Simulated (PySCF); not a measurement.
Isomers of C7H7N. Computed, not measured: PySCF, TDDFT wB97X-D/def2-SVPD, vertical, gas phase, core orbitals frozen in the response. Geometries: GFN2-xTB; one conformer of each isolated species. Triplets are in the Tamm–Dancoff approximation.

A. `C=Cc1ccncc1`
B. `CC(C)=CC#CC#N`
C. `N#CC1=CC=CCC1`

Lowest singlet levels (six at most, fewer where fewer were computed) with oscillator strengths:

1. 4.62 eV (f 0.000); 4.77 eV (f 0.269); 4.90 eV (f 0.000); 6.49 eV (f 0.936); 6.94 eV (f 0.001); 7.24 eV (f 0.001); T1 3.16 eV
2. 4.77 eV (f 0.003); 5.22 eV (f 0.044); 5.35 eV (f 0.345); 5.39 eV (f 0.000); 6.55 eV (f 0.209); 6.77 eV (f 0.443); T1 3.45 eV
3. 4.41 eV (f 0.248); 6.19 eV (f 0.001); 6.60 eV (f 0.004); 6.66 eV (f 0.003); 6.73 eV (f 0.024); 6.77 eV (f 0.009); T1 2.59 eV

**Question.** Match each spectrum to its molecule.

**Answer.** 1 = B, 2 = A, 3 = C.
- A: S1 at 4.77 eV, HOMO-1→LUMO (90%), HOMO-1→LUMO+4 (9%); Löwdin shares by element: HOMO carbon 57% or more, nitrogen 12% (atoms not listed hold the other 31%); LUMO carbon 48% or more, nitrogen 13% (atoms not listed hold the other 39%); HOMO -9.06 and LUMO 0.08 eV; point group Cs, 1 of its 6 listed states under f = 0.0005.
- B: S1 at 4.62 eV, HOMO→LUMO+1 (84%), HOMO-1→LUMO (9%); Löwdin shares by element: HOMO carbon 70% or more (atoms not listed hold the other 30%); LUMO carbon 52% or more, nitrogen 12% (atoms not listed hold the other 35%); HOMO -8.96 and LUMO -0.22 eV; point group Cs, 2 of its 6 listed states under f = 0.0005.
- C: S1 at 4.41 eV, HOMO→LUMO (97%); Löwdin shares by element: HOMO carbon 67% or more (atoms not listed hold the other 33%); LUMO carbon 68% or more (atoms not listed hold the other 32%); HOMO -8.62 and LUMO -0.30 eV.

Cost: 3 timed runs behind this (TDDFT wB97X-D/def2-SVPD; inputs of 15 atoms) took 40 to 80 s of wall time each, on one thread of AMD EPYC (where recorded). Some hosts were shared with other jobs.
